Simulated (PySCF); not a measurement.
The PySCF input:
```python
from pyscf import gto, scf, mcscf
import numpy

mol = gto.M(
    atom='''
F     0.000000    0.000000   -2.925499
B     0.000000    0.000000    0.000000
F     0.000000    0.000000    1.218958
''',
    basis='def2-svp',
    charge=1,
    spin=0,
    verbose=4,
)

mf = scf.RHF(mol)
mf.kernel()
mc = mcscf.CASSCF(mf, 8, 8)
mc.fix_spin_(ss=0.0)
mc.kernel()
occ = numpy.linalg.eigvalsh(mc.fcisolver.make_rdm1(mc.ci, mc.ncas, mc.nelecas))[::-1]
ss = mc.fcisolver.spin_square(mc.ci, mc.ncas, mc.nelecas)[0]
print('natural occupations', occ.round(4), ' <S^2>', round(ss, 4))
```

Question: Estimate the nuclear repulsion energy that CASSCF(8,8)/def2-SVP (PySCF) returns for this input.

Answer: 38.0176 Eh

Question: Predict the SCF-reference Mulliken (on the basis functions themselves) charges in atom order from CASSCF(8,8)/def2-SVP.

Answer: F1 0.19, B2 0.69, F3 0.12

Question: Give the natural occupations of the active orbitals at the level CASSCF(8,8)/def2-SVP.

Answer: 1.98, 1.98, 1.98, 1.20, 0.80, 0.02, 0.02, 0.02

Question: What number of basis functions does CASSCF(8,8)/def2-SVP give?

Answer: 42

Question: What is the computed SCF-reference HOMO energy (CASSCF(8,8)/def2-SVP)?

Answer: -19.57 eV

Question: What total energy does CASSCF(8,8)/def2-SVP give?

Answer: -223.0310 Eh
